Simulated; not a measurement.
Coupled-cluster diagnostics for WSe2⁺.

Geometry of the doublet (PBE0-D4/def2-TZVP):

Cartesian coordinates in Å:
```
W 1.5029 -1.5921 0.1157
Se -0.0125 0.0194 -0.0015
Se -1.4904 1.5727 -0.1141
```

In the def2 sets W takes a core potential; there is no spin–orbit coupling. Correlated methods freeze 18 core orbitals; core or outer-core shells of W, Se are correlated, in sets that lack core-valence functions. Another isomer (quartet) lies 2.91 eV lower at PBE0-D4/def2-TZVP; other spin states weren't run for this one.

Problem. Estimate the CCSD(T) correlation energy, the shares of MP2 and (T), T1 and the reference's ⟨S²⟩ for: charge 1, doublet, own geometry in def2-TZVP; and the rough time on 4 threads of Intel Xeon Platinum 8488C on a shared host.

Solution. 
| state | basis | correlation (eV) | MP2 share (%) | (T) share (%) | T1 | ⟨S²⟩ (pure) | wall time | remarks |
| --- | --- | --- | --- | --- | --- | --- | --- | --- |
| charge 1, doublet, own geometry | def2-TZVP | -22.839 | 92.1 | 5.6 | 0.047 | 3.19 (0.75) | 30 s | flagged by the program, spin-contaminated |
Customary marks for T1 are 0.02 (closed shells), 0.045 (open shells) and about 0.05 (3d metals). T1 exceeds 0.02 in 1 of 1 rows and 0.045 in 1; the higher it lies, the less the single-reference result can be trusted.
